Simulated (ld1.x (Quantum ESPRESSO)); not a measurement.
PBE PAW dataset for gold (Au), scalar-relativistic all-electron reference.

ld1.x (Quantum ESPRESSO) 7.5 input, shortened:

```
&input
   title='Au', zed=79., rel=1, dft='PBE', iswitch=3,
   config='[Xe] 4f14 5d10 6s1 6p0'
 /
 &inputp
   pseudotype=3, lpaw=.true., tm=.true., lloc=-1, rcloc=1.35,
   nlcc=.false.,
   which_augfun='PSQ', rmatch_augfun_nc=.true.
 /
8
5S  1  0   2.00   0.00  1.20  1.35  0.0
6S  2  0   1.00   0.00  1.20  1.35  0.0
5P  2  1   6.00   0.00  1.65  1.85  0.0
6P  3  1   0.00   0.00  1.65  1.85  0.0
5D  3  2  10.00   0.00  1.60  2.15  0.0
5D  3  2   0.00   3.80  1.60  2.15  0.0
4F  4  3  14.00   0.00  0.65  0.75  0.0
4F  4  3   0.00  -5.50  0.65  0.75  0.0
 &test
   configts(1)='4f14 5s2 5p6 5d10 6s1 6p0'
 /
```

All-electron outer shells of the reference configuration (PBE, scalar-relativistic, ld1.x):

| shell | level (eV) | outermost node (bohr) | outermost maximum (bohr) |
| --- | --- | --- | --- |
| 4p | -546.41 | 0.22 | 0.40 |
| 4d | -325.90 | 0.20 | 0.41 |
| 5s | -108.37 | 0.48 | 0.84 |
| 4f | -81.12 | – | 0.37 |
| 5p | -59.78 | 0.52 | 0.96 |
| 5d | -6.88 | 0.56 | 1.21 |
| 6s | -5.76 | 1.11 | 2.32 |
| 6p | -0.77 | 1.32 | 3.64 |

Task: Is a potential produced?

Result: No. ld1.x (Quantum ESPRESSO) 7.5 stopped with "compute_chi: chi too large beyond r_c": the function χ = (ε − T − V_loc)φ does not vanish beyond the cutoff radius.

Time and hardware: the calculation behind this lasted 0.71 s of wall time on one thread (processor not recorded).
